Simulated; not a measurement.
Tl26+, configuration [Kr] 4d10 4f8.75 5f0.25 (fractional occupations, a model configuration). Calculated with a radial shooting solver on a logarithmic mesh with Libxc functionals: Dirac Kohn-Sham, HCTH/407, spin-unpolarised, spherical densities, point nucleus; open shells are shared between the two j in proportion to 2j + 1.

Unscreened Slater integrals over Kohn-Sham orbitals (hartree). Large and small components are both included.

integral            value
F0(5f7/2,5f7/2)   0.99696
F2(5f7/2,5f7/2)   0.51381
F4(5f7/2,5f7/2)   0.35264
F6(5f7/2,5f7/2)   0.26756
F0(5f7/2,5f5/2)   0.99955
F2(5f7/2,5f5/2)   0.51500
F4(5f7/2,5f5/2)   0.35341
G2(5f7/2,5f5/2)   0.51408
G4(5f7/2,5f5/2)   0.35286
G6(5f7/2,5f5/2)   0.26771
F0(5f7/2,4f7/2)    1.2622
F2(5f7/2,4f7/2)   0.39264
F4(5f7/2,4f7/2)   0.20066
F6(5f7/2,4f7/2)   0.13099
G0(5f7/2,4f7/2)   0.11880
G2(5f7/2,4f7/2)   0.15804
G4(5f7/2,4f7/2)   0.12671
G6(5f7/2,4f7/2)   0.10034
F0(5f7/2,4f5/2)    1.2648
F2(5f7/2,4f5/2)   0.39097
F4(5f7/2,4f5/2)   0.19967
G2(5f7/2,4f5/2)   0.15727
G4(5f7/2,4f5/2)   0.12577
G6(5f7/2,4f5/2)  0.099508
F0(5f5/2,5f5/2)    1.0022
F2(5f5/2,5f5/2)   0.51627
F4(5f5/2,5f5/2)   0.35425
F0(5f5/2,4f7/2)    1.2674
F2(5f5/2,4f7/2)   0.39487
F4(5f5/2,4f7/2)   0.20167
G2(5f5/2,4f7/2)   0.15678
G4(5f5/2,4f7/2)   0.12603
G6(5f5/2,4f7/2)  0.099882
F0(5f5/2,4f5/2)    1.2699
F2(5f5/2,4f5/2)   0.39317
F4(5f5/2,4f5/2)   0.20066
G0(5f5/2,4f5/2)   0.11976
G2(5f5/2,4f5/2)   0.15854
G4(5f5/2,4f5/2)   0.12689
F0(4f7/2,4f7/2)    2.2181
F2(4f7/2,4f7/2)    1.1571
F4(4f7/2,4f7/2)   0.75040
F6(4f7/2,4f7/2)   0.54747
F0(4f7/2,4f5/2)    2.2289
F2(4f7/2,4f5/2)    1.1613
F4(4f7/2,4f5/2)   0.75282
G2(4f7/2,4f5/2)    1.1536
G4(4f7/2,4f5/2)   0.74805
G6(4f7/2,4f5/2)   0.54573
F0(4f5/2,4f5/2)    2.2399
F2(4f5/2,4f5/2)    1.1658
F4(4f5/2,4f5/2)   0.75545

Run time: the calculation behind this needed 0.2 s (wall time) on one thread (processor not recorded).
